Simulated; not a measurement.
The numbers below are computed, except where a source is named.
Species: the germanium ion Ge+. Configuration: [Ar] 3d10 4s1 4p2 (not the ground configuration). Code: a radial shooting solver on a logarithmic mesh with Libxc functionals. Model: Dirac Kohn-Sham, HCTH/407, spin-unpolarised, spherical densities, point nucleus; open shells are shared between the two j in proportion to 2j + 1.

Unscreened Slater integrals over Kohn-Sham orbitals (hartree). Large and small components are both included.

integral,value
"F0(4p3/2,4p3/2)",0.35844
"F2(4p3/2,4p3/2)",0.18631
"F0(4p3/2,4p1/2)",0.36119
"G2(4p3/2,4p1/2)",0.18761
"F0(4p3/2,4s1/2)",0.39585
"G1(4p3/2,4s1/2)",0.25530
"F0(4p3/2,3d5/2)",0.46895
"F2(4p3/2,3d5/2)",0.089926
"G1(4p3/2,3d5/2)",0.032940
"G3(4p3/2,3d5/2)",0.028456
"F0(4p1/2,4p1/2)",0.36402
"F0(4p1/2,4s1/2)",0.39973
"G1(4p1/2,4s1/2)",0.26049
"F0(4p1/2,3d5/2)",0.47581
"G3(4p1/2,3d5/2)",0.029707
"F0(4s1/2,4s1/2)",0.44981
"F0(4s1/2,3d5/2)",0.57366
"G2(4s1/2,3d5/2)",0.054940
"F0(3d5/2,3d5/2)",1.2714
"F2(3d5/2,3d5/2)",0.59341
"F4(3d5/2,3d5/2)",0.37023

Run time: the run behind this took 0.17 s of wall time on one thread of Arm Neoverse N1. The host was shared with other jobs, which can slow a run.
